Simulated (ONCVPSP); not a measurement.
How hard is this Te (Z = 52) ONCV potential?

```json
{"Element": "tellurium", "Generator": "ONCVPSP 4.0.1", "Type": "optimised norm-conserving Vanderbilt (ONCV)", "Functional": "PBEsol", "Relativity": "scalar-relativistic", "Frozen core": "[Kr]", "Valence charge": "16", "Reference configuration": "4d10 5s2 5p4", "Partial waves": "5s: rc 1.55 bohr, ncon 3, nbas 6, qcut 3.8 1/bohr, 1 projector; 5p: rc 2.25 bohr, ncon 4, nbas 8, qcut 4.1 1/bohr, 2 projectors, debl 0.4 Ha; 4d: rc 0.85 bohr, ncon 4, nbas 8, qcut 13.4 1/bohr, 2 projectors, debl 1.5 Ha", "Local potential": "polynomial inside 0.65 bohr (lpopt 4, dvloc0 0 Ha)", "Core correction": "none"}
```

In the d channel the program set the typed energies aside and used -1.528, 0.250 Ha.

**Question.** For each optimised wave give the share of its norm inside rc, the residual kinetic energy above qcut (Ha) and the cutoffs (Ha) for errors of 10, 1, 0.1 and 0.01 mHa per electron.

**Answer.**

| wave | norm inside rc | residual KE | 10 mHa | 1 mHa | 0.1 mHa | 0.01 mHa |
| --- | --- | --- | --- | --- | --- | --- |
| 5s | 0.225 | 1.5e-03 | 5.3 | 7.9 | 38.3 | 86.1 |
| 5p | 0.388 | 1.8e-04 | 2.4 | 6.7 | 11.0 | 36.5 |
| p projector 2 | 0.107 | 8.8e-05 | 1.8 | 6.0 | 8.5 | 23.8 |
| 4d | 0.414 | 2.7e-05 | 44.9 | 59.6 | 75.9 | 224.0 |
| d projector 2 | 0.023 | 4.1e-05 | 30.2 | 46.7 | 73.5 | 236.8 |

The occupied waves need 60 Ha and 76 Ha for 1 and 0.1 mHa. Note: ghosts flagged at negative energy: s at -575.6 eV, p at -220.1 eV, s at -8.6 eV; no localised positive-energy state flagged. A true bound ghost makes a file unfit for plane-wave use. 4 of 4 tests not solved or not reliable.

The ONCVPSP run behind this took 4.1 s of wall time on one thread (processor not recorded).
